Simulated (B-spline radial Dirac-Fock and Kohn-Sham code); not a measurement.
**Compton profile of Ds³⁷⁺**

System: darmstadtium as Ds³⁷⁺, 1s2 2s2 2p6 3s2 3p6 3d10 4s2 4p6 4d10 4f14 5s2 5p6 5d5 (predicted ground configuration).

Model: the impulse approximation on relativistic Hartree-Fock (Dirac-Fock) wave functions, averaged over the configuration. Program: a radial atomic solver. pz is in atomic units of momentum; subshell profiles are per electron, for a selection of subshells; open shells are spread over both j values by their weights.

```
 pz   J total   J 3s1/2   J 4d3/2   J 5d3/2   J 5d5/2
  0     3.343    0.0440    0.0437    0.0828    0.0850
0.4     3.335    0.0440    0.0437    0.0828    0.0850
0.5     3.331    0.0439    0.0437    0.0828    0.0850
0.6     3.326    0.0439    0.0437    0.0828    0.0850
0.8     3.313    0.0438    0.0437    0.0827    0.0850
  1     3.295    0.0436    0.0437    0.0827    0.0850
1.2     3.274    0.0434    0.0437    0.0827    0.0849
1.4     3.248    0.0432    0.0437    0.0826    0.0849
1.6     3.217    0.0430    0.0437    0.0825    0.0847
1.8     3.182    0.0427    0.0437    0.0823    0.0845
  2     3.141    0.0424    0.0437    0.0820    0.0841
2.5     3.021    0.0415    0.0436    0.0804    0.0822
  3     2.876    0.0404    0.0435    0.0771    0.0784
  4     2.542    0.0378    0.0431    0.0641    0.0639
  5     2.216    0.0348    0.0419    0.0451    0.0435
  7     1.745    0.0278    0.0364    0.0146    0.0133
 10     1.266    0.0176    0.0222   0.00668   0.00706
 15    0.6880   0.00673   0.00526   0.00317   0.00283
 20    0.4076   0.00355   0.00210  0.000745  0.000708
 30    0.1733   0.00309   0.00167  0.000512  0.000520
 40   0.08717   0.00173  0.000737  0.000249  0.000221
 60   0.02999  0.000232  1.00e-04  3.46e-05  2.53e-05
100  0.007807  9.36e-05  3.57e-06  1.23e-06    < 1e-6
```

J(0) = 3.343. The 5p3/2 subshell gives the largest part, 13 %.

Mean momentum ⟨p⟩ by subshell (a.u.): 1s1/2 167, 2s1/2 58.9, 2p1/2 75.1, 2p3/2 51.2, 3s1/2 27.7, 3p1/2 32.9, 3p3/2 25.8, 3d3/2 30.9, 3d5/2 29.3, 4s1/2 15.0, 4p1/2 17.0, 4p3/2 14.2, 4d3/2 16.1, 4d5/2 15.4, 4f5/2 17.2, 4f7/2 16.9, 5s1/2 8.67, 5p1/2 9.46, 5p3/2 8.34, 5d3/2 9.06, 5d5/2 8.79.

Values without a named source are computed, but for edge energies of neutral atoms, which are taken from tables.
